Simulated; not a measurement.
A set of 12 reactions (ligand exchange), with CCSD(T)/CBS values in kJ/mol:

| reaction | ΔE |
| --- | --- |
| `[GeH3][SiH2][GeH3]` + H₂Te → `[GeH3][TeH]` + `[SiH3][GeH3]` | -41.6 |
| `[SiH3][O][Mg][SH]` + PH₃ → `[SiH3]P` + `[OH][Mg][SH]` | 103.1 |
| `C[N]([SiH2]Cl)[GeH2][Cl]` + `N[SiH2]N` → `N[SiH2]N[SiH2]Cl` + `C[NH][GeH2][Cl]` | -3.8 |
| `BS[SiH3]` + `[SiH3][NH][AlH][Cl]` → `[SiH3][N]([SiH3])[AlH][Cl]` + `BS` | -7.6 |
| `[SiH3][O][Mg][SH]` + NH₃ → `[NH2][Mg][SH]` + `O[SiH3]` | 102.4 |
| `N[SiH]([SiH3])[SeH]` + `[CH3][In]([OH])[F]` → `[CH3][In]([F])[O][SiH3]` + `N[SiH2][SeH]` | -111.5 |
| `[NH2][AlH][O][SiH2][SiH3]` + CH₃NH₂ → `C[NH][AlH][NH2]` + `O[SiH2][SiH3]` | 79.3 |
| `[F][GaH][SiH3]` + `[CH3][Ge][OH]` → `[CH3][Ge][O][SiH3]` + `[F][GaH2]` | -77.2 |
| `B[CH2][Zn][CH3]` + `F[Si](F)(F)S` → `[CH3][Zn][S][Si](F)(F)F` + `BC` | -93.7 |
| `N[SiH2]C(Cl)Cl` + `N=C(F)S` → `N=C(F)S[SiH2]N` + `ClCCl` | -63.8 |
| `FC(F)(F)[O][GeH3]` + `O[SiH](F)S` → `O[SiH](F)[S][GeH3]` + `OC(F)(F)F` | -17.7 |
| `FC(F)(F)[O][GeH3]` + `NC#CO` → `NC#C[O][GeH3]` + `OC(F)(F)F` | 1.5 |

Program: an electronic-structure code. Geometries: PBE0-D4/def2-TZVP. ΔE: electronic, gas phase. CBS: MP2 limit from def2 TZ/QZ plus the TZ coupled-cluster correction, frozen cores. This one scheme is used for every species. Functionals use def2-TZVPP. B3LYP here is the variant with VWN-RPA as its local correlation; programs differ in this. Elements past krypton have def2 core potentials. For Ga, Ge, In, Mg, Se, Te outer-core shells are correlated without core-valence functions, which leaves a few kJ/mol of doubt a bond. Scalar relativity is left out up to krypton. Each species was taken in one conformer, which may not be the lowest.

Q: Give the mean, mean absolute and largest difference (level minus CCSD(T)/CBS, kJ/mol) for: PBE-D4, ωB97M-V, B2PLYP, PBE, r2SCAN, PBE0, B3LYP, HF/def2-TZVPP, SCS-MP2/def2-TZVPP, CCSD/def2-TZVPP, CCSD(T)/def2-TZVPP, SCS-MP2/def2-QZVPP, MP2/CBS(def2), CCSD/CBS(def2). (An estimate is asked.)

A: the program gave:
| level | mean | mean absolute | largest |
| --- | --- | --- | --- |
| PBE-D4 | 2.1 | 10.7 | 30.2 |
| ωB97M-V | -1.0 | 1.9 | -7.2 |
| B2PLYP | -0.7 | 3.1 | 6.3 |
| PBE | 2.0 | 11.3 | 27.0 |
| r2SCAN | 0.0 | 3.4 | -7.0 |
| PBE0 | 0.1 | 7.6 | 16.6 |
| B3LYP | 0.0 | 3.7 | 8.2 |
| HF/def2-TZVPP | -5.3 | 13.6 | -32.3 |
| SCS-MP2/def2-TZVPP | -1.6 | 5.0 | -13.7 |
| CCSD/def2-TZVPP | 0.1 | 2.9 | -5.3 |
| CCSD(T)/def2-TZVPP | 0.6 | 2.4 | 7.7 |
| SCS-MP2/def2-QZVPP | -2.0 | 4.4 | -13.9 |
| MP2/CBS(def2) | -2.2 | 2.9 | -8.2 |
| CCSD/CBS(def2) | -0.5 | 1.8 | -4.3 |

The largest T1 diagnostic in the set is 0.016, for `[CH3][In]([OH])[F]` (customary mark 0.02).

CCSD(T)/CBS is a level of theory with its own doubt, and the functionals carry their triple-zeta basis error, so these figures describe this set and don't rank the functionals.

Wall times of runs on species here (3 to 13 atoms): PBE-D4/def2-TZVPP single point (45 runs), 0.3 to 9.5 s each on 2 to 4 threads, plus one NVIDIA H100 GPU for 3 of the runs; wB97M-V/def2-TZVPP single point (45 runs), 0.95 to 29 s each on 2 to 4 threads, plus one NVIDIA H100 GPU for 3 of the runs; MP2/def2-QZVPP single point (33 runs), 3.8 to 46 s each on 2 to 4 threads, plus one NVIDIA H100 GPU for 4 of the runs; PBE0-D4/def2-TZVP vibrational analysis (39 runs), 1.5 s to 7.9 min each on 2 to 4 threads, plus one NVIDIA H100 GPU for 3 of the runs. They ran on various AMD EPYC, Arm Neoverse and Intel Xeon processors (where recorded). Some hosts and some GPUs were shared, and the program was a development build.
